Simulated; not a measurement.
Reactions of `CC(Br)=[CH][AlH2]`.

Gas-phase electronic energies from the program, PBE0-D4/def2-TZVP geometries. CCSD(T)/CBS is the MP2 limit (def2-TZVPP, def2-QZVPP) plus CCSD(T) − MP2 in def2-TZVPP, frozen cores. This one scheme is used for every species, atoms too. Double bonds are as drawn, so ΔE can hold a change between cis and trans. Functionals use def2-TZVPP. No spin–orbit coupling; open shells (•) take unrestricted orbitals. Spin–orbit coupling would lower the free atoms: a little for Al, C; clearly for Br. Bonds to Br, Ge, Se are less sure, by a few kJ/mol each and by 10 to 20 or more in all where they break to atoms, as the def2 sets lack core-valence functions. Scalar relativity is left out up to krypton. One conformer a species, not always the lowest. Close contacts that the SMILES don't draw, and that count in the energies: Al···Cl 2.52 Å in `C[SiH](Cl)[SiH2][AlH2]`.

| reaction | HF/CBS(def2) (kcal/mol) | PBE-D4 (kcal/mol) | r2SCAN-D4 (kcal/mol) | ωB97M-V (kcal/mol) |
| --- | --- | --- | --- | --- |
| `C/C(Br)=[CH]\[AlH2]` → `C=[C](Br)[AlH][CH3]` | -6.8 | -5.5 | -6.1 | -6.9 |
| `C/C(Br)=[CH]\[AlH2]` + CH₄ → `C/C=C(\C)Br` + `[AlH3]` | 13.0 | 16.0 | 17.0 | 15.0 |
| `C/C(Br)=[CH]\[AlH2]` + `C[SiH2][SiH](C)Cl` → `C[SiH](Cl)[SiH2][AlH2]` + `C/C=C(\C)Br` | 9.1 | -0.3 | 2.8 | 3.5 |
| `C/C(Br)=[CH]\[AlH2]` + H–F → `C/C(Br)=C\F` + `[AlH3]` | 19.4 | 23.8 | 24.1 | 23.1 |
| `C/C(Br)=[CH]\[AlH2]` + H₂ → `C/C=[CH]/[AlH2]` + HBr | -22.2 | -11.0 | -11.9 | -14.3 |
| `C/C(Br)=[CH]\[AlH2]` + `C[SeH]` → `[AlH2][SeH]` + `C/C=C(\C)Br` | -31.0 | -28.7 | -29.5 | -29.3 |
| `C/C(Br)=[CH]\[AlH2]` + `C[O][GeH]([F])[F]` → `C[O][GeH]([F])[AlH2]` + `C/C(Br)=C\F` | 39.1 | 31.8 | 36.8 | 36.1 |
| `C/C(Br)=[CH]\[AlH2]` + `CCCBr` → `[AlH2][CH2]CBr` + `C/C=C(\C)Br` | 5.3 | 4.7 | 5.4 | 5.0 |
| `C/C(Br)=[CH]\[AlH2]` + `CCC(C)F` → `CC[CH](C)[AlH2]` + `C/C(Br)=C\F` | 19.5 | 14.7 | 17.0 | 15.7 |
| `C/C(Br)=[CH]\[AlH2]` → Al• + Br• + 3 C• + 6 H• | 693.0 | 953.9 | 940.6 | 935.5 |

Problem. Give the CCSD(T)/CBS values in the same order. (Estimate.)

Solution. The program gave: -6.9, 15.2, 3.3, 26.9, -13.4, -30.0, 37.6, 5.5, 16.9, 935.8 kcal/mol.

Largest T1 diagnostic: 0.018, for Al•.

Wall-clock times of runs on species here (2 to 16 atoms): PBE-D4/def2-TZVPP single point (20 runs), 0.1 to 4.2 s each on 2 to 4 threads, plus one NVIDIA H100 GPU for one of the runs; CCSD(T)/def2-QZVPP single point (5 runs), 0.15 to 6.5 s each on 2 threads; PBE0-D4/def2-TZVP relaxation (20 runs), 0.15 to 55 s each on 2 to 4 threads, plus one NVIDIA H100 GPU for one of the runs; CCSD(T)/def2-TZVPP single point (20 runs), 0.1 s to 11 min each on 2 to 4 threads, plus one NVIDIA H100 GPU for one of the runs. They ran on various AMD EPYC, Arm Neoverse and Intel Xeon processors (where recorded). Some hosts and some GPUs were shared, and the program was a development build.
